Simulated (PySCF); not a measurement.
Isomers of C5H7ClO3, one GFN2-xTB conformer each. Single-point energies are computed at PBE0/pcSseg-1 (PySCF, gas phase, no added dispersion term), electronic only.

Question: Rank them by PBE0/pcSseg-1 energy, lowest first (kcal/mol).
A. `[CH3:1][C:2](=[O:3])[O:4][C:5](=[O:6])[CH2:7][CH2:8][Cl:9]` with C1–C2–O4–C5 180°, C2–O4–C5–O6 0°, O4–C5–C7–C8 180°, C5–C7–C8–Cl9 180°
B. `[O:1]=[C:2]1[O:3][CH2:4][CH2:5][C@H:6]([CH2:7][Cl:8])[O:9]1` with C5–C6–C7–Cl8 67°, O1–C2–O3–C4 180°, C2–O3–C4–C5 31°, O3–C4–C5–C6 -56°, C4–C5–C6–C7 172°
C. `[CH2:1]=[C:2]([Cl:3])[CH2:4][O:5][C:6](=[O:7])[O:8][CH3:9]` with C1–C2–C4–O5 0°, C2–C4–O5–C6 180°, C4–O5–C6–O7 0°, O5–C6–O8–C9 180°

Answer: A (0.0), B (6.6), C (22.7).

As drawn, the highest has a C=C bond outside aromatic rings, which the lowest lacks. GFN2-xTB itself gives, in the same order: 13.6, 0.0, 21.6. GFN2-xTB puts O=C1OCC[C@H](CCl)O1 lowest instead; measured from each level's own lowest isomer, the values differ by up to 13.6 kcal/mol (CC(=O)OC(=O)CCCl: 13.6 against 0.0).

Question: Which frontier levels, dipoles and rotational constants go with these structures?

Answer: 
```csv
SMILES,"HOMO (eV, PBE0/pcSseg-1)",LUMO (eV),dipole (D),"A, B, C (MHz)"
CC(=O)OC(=O)CCCl,-7.99,-1.02,3.52,"4477, 493.3, 448.1"
O=C1OCC[C@H](CCl)O1,-8.38,0.31,4.45,"3323, 753.1, 633.7"
C=C(Cl)COC(=O)OC,-7.60,-0.13,2.00,"4545, 538.1, 484.0"
```

Run times: 3 timed runs behind this (PBE0/pcSseg-1 NMR shielding; inputs of 16 atoms) took 33 to 65 s of wall time each, on one thread of Arm Neoverse N1 (where recorded). Some hosts were shared, so the times are rough.
